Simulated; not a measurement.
Reactions of CH2BrCl, SMILES `ClCBr`.

Computed with an electronic-structure code on PBE0-D4/def2-TZVP structures; ΔE is electronic, products minus reactants. CCSD(T)/CBS adds triple-zeta CCSD(T) − MP2 to the extrapolated MP2 energy (def2 sets, frozen cores). This one scheme is used for every species, atoms too. DFT in def2-TZVPP. Open shells (•) are unrestricted, without spin–orbit coupling. Spin–orbit coupling would lower the free atoms: a little for F. Elements past krypton have def2 core potentials. For Br, I outer-core shells are correlated without core-valence functions, so the limit isn't a true one: a few kJ/mol of doubt a bond, and 10 to 20 or more in all where bonds break to atoms. Scalar relativity is left out up to krypton. One conformer a species, not always the lowest.

```json
{"reaction": "`ClCBr` + H–F → `FCBr` + HCl", "CCSD(T)/CBS(def2) (eV)": "?"}
{"reaction": "`ClCBr` + `CI` → `ClCCI` + HBr", "CCSD(T)/CBS(def2) (eV)": "-0.40"}
{"reaction": "`ClCBr` + `[SiH3]`• → `Cl[CH]Br`• + SiH₄", "CCSD(T)/CBS(def2) (eV)": "0.32"}
{"reaction": "`ClCBr` + F• → `Cl[CH]Br`• + H–F", "CCSD(T)/CBS(def2) (eV)": "-1.64"}
{"reaction": "`ClCBr` + HI → `ClCI` + HBr", "CCSD(T)/CBS(def2) (eV)": "-0.13"}
```

Fill in the missing values. (Estimate.)

Computed: `ClCBr` + H–F → `FCBr` + HCl: +0.19 eV.

Largest T1 diagnostic: 0.015, for `[SiH3]`•.

Wall-clock times of runs on species here (2 to 8 atoms): PBE0-D4/def2-TZVPP single point (12 runs), 0.15 to 3.6 s each; PBE0-D4/def2-TZVP vibrational analysis (11 runs), 1.2 to 70 s each. They ran on 2 to 4 threads of various AMD EPYC and Arm Neoverse processors (where recorded). Some hosts were shared with other jobs. The program was a development build.
